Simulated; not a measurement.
Consider the formal loss of a carbene: `C[Si](F)(F)Cl` → `[CH2]` (triplet) + `F[SiH](F)Cl`.

Computed with an electronic-structure code on PBE0-D4/def2-TZVP structures; ΔE is electronic, products minus reactants. CBS: MP2 limit from def2 TZ/QZ plus the TZ coupled-cluster correction, frozen cores. This one scheme is used for every species. Functionals use def2-TZVPP. B3LYP here is the variant with VWN-RPA as its local correlation; programs differ in this. HSE06 is defined as in plane-wave codes. Triplets are unrestricted, without spin–orbit coupling.

| level | ΔE (kJ/mol) | difference from CCSD(T)/CBS |
| --- | --- | --- |
| LDA (SPW92) | 569.5 | 74.8 |
| PBE-D4 | 502.6 | 7.9 |
| revPBE-D4 | 488.9 | -5.8 |
| r2SCAN-D4 | 477.4 | -17.3 |
| B97M-V | 501.9 | 7.2 |
| PBE0-D4 | 495.1 | 0.4 |
| B3LYP-D4 | 488.5 | -6.2 |
| r2SCANh-D4 | 475.7 | -19.0 |
| r2SCAN0-D4 | 473.4 | -21.3 |
| HSE06-D4 | 495.3 | 0.6 |
| BHLYP-D4 | 477.6 | -17.1 |
| CAM-B3LYP-D4 | 492.9 | -1.8 |
| ωB97X-V | 505.8 | 11.1 |
| ωB97M-V | 500.6 | 5.9 |
| B2PLYP | 484.6 | -10.1 |
| PBE-QIDH | 492.5 | -2.2 |
| PBE | 495.7 | 1.0 |
| BLYP | 472.3 | -22.4 |
| r2SCAN | 475.6 | -19.1 |
| PBE0 | 489.1 | -5.6 |
| B3LYP | 477.4 | -17.3 |
| r2SCANh | 473.8 | -20.9 |
| r2SCAN0 | 471.3 | -23.4 |
| HSE06 | 489.7 | -5.0 |
| BHLYP | 468.9 | -25.8 |
| CAM-B3LYP | 486.9 | -7.8 |
| LC-ωPBE | 486.8 | -7.9 |
| RPA@PBE/def2-TZVPP | 471.1 | -23.6 |
| HF/def2-SVP | 349.8 | -144.9 |
| MP2/def2-SVP | 479.2 | -15.5 |
| CCSD/def2-SVP | 460.2 | -34.5 |
| CCSD(T)/def2-SVP | 467.7 | -27.0 |
| HF/def2-TZVPP | 344.5 | -150.2 |
| MP2/def2-TZVPP | 495.9 | 1.2 |
| SCS-MP2/def2-TZVPP | 493.3 | -1.4 |
| CCSD(T)/def2-TZVPP | 482.5 | -12.2 |
| MP2/def2-QZVPP | 502.8 | 8.1 |
| HF/CBS(def2) | 343.9 | -150.8 |
| MP2/CBS(def2) | 508.2 | 13.5 |
| CCSD/CBS(def2) | 483.6 | -11.1 |
| CCSD(T)/CBS | 494.7 | 0 |

Largest T1 diagnostic among the species: 0.011.

From r2SCAN to r2SCAN0 (25 % exact exchange), in def2-TZVPP and without D4, ΔE moves by −4.3 kJ/mol. The D4 term adds +11.1 kJ/mol with B3LYP and +5.9 kJ/mol with PBE0; it sums over pairs of atoms, weighted by their polarisabilities, and B3LYP, whose exchange is more repulsive, gets the larger term. At CCSD(T), def2-SVP lies −27.0 kJ/mol from the extrapolated value and def2-TZVPP −12.2 kJ/mol.

CCSD(T)/CBS has its own doubt, a few kJ/mol and more with outer-core shells, so smaller differences from it don't rank the levels.

Wall times of runs on species here (3 to 8 atoms): LC-wPBE/def2-TZVPP single point, 0.55 s on 2 threads; PBE0-D4/def2-TZVPP single point (3 runs), 0.5 to 3.4 s each on 2 to 4 threads; B3LYP-D4/def2-TZVPP single point (3 runs), 0.66 to 4.8 s each on 2 to 4 threads; B97M-V/def2-TZVPP single point (3 runs), 1.1 to 10 s each on 2 to 4 threads; CCSD(T)/def2-QZVPP single point, 5.5 s on 2 threads; PBE0-D4/def2-TZVP vibrational analysis (3 runs), 1.9 to 60 s each on 2 to 4 threads. They ran on AMD EPYC 7R13 or Intel Xeon Platinum 8488C (where recorded). Some hosts were shared, and the program was a development build.
